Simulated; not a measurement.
Values are calculated unless marked as measured or tabulated.
Problem. Ionisation of Hs3+, [Rn] 5f14 6d4 7s1, to Hs4+, [Rn] 5f14 6d4, under several functionals. Scalar-relativistic Kohn-Sham, spin-polarised, spherical densities, point nucleus; open shells are filled with parallel spins first (spin-orbit coupling, left out, can overturn this in heavy ions); a radial shooting solver on a logarithmic mesh with Libxc functionals. Known Delta-SCF values: XLYP 39.036 eV; PW91 39.331 eV. What does PBEsol give, and what is its highest occupied eigenvalue?

Solution. 39.306 eV by Delta-SCF; the 7s eigenvalue is -34.852 eV. NIST: 37.7 eV (semi-empirical).

Run times: 14 timed runs behind this took 0.43 to 0.5 s of wall time each (median 0.45 s), on one thread (processor not recorded).
